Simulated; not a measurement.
Th2+, configuration [Rn] 5f1 6d1 (the NIST ground configuration). Calculated with a radial shooting solver on a logarithmic mesh with Libxc functionals: scalar-relativistic Kohn-Sham, BLYP, spin-unpolarised, spherical densities, point nucleus.

X-ray form factor f0, the Fourier transform of the density (f0(0) = 88):

sin(theta)/lambda (1/angstrom),f0 (electrons)
0.05,86.870
0.1,83.850
0.15,79.748
0.2,75.308
0.25,70.993
0.3,67.006
0.4,60.094
0.5,54.250
0.6,49.136
0.8,40.726
1,34.360
1.25,28.226
1.5,23.387
2,17.049

Cost: the run behind this took 0.11 s on one thread (processor not recorded).
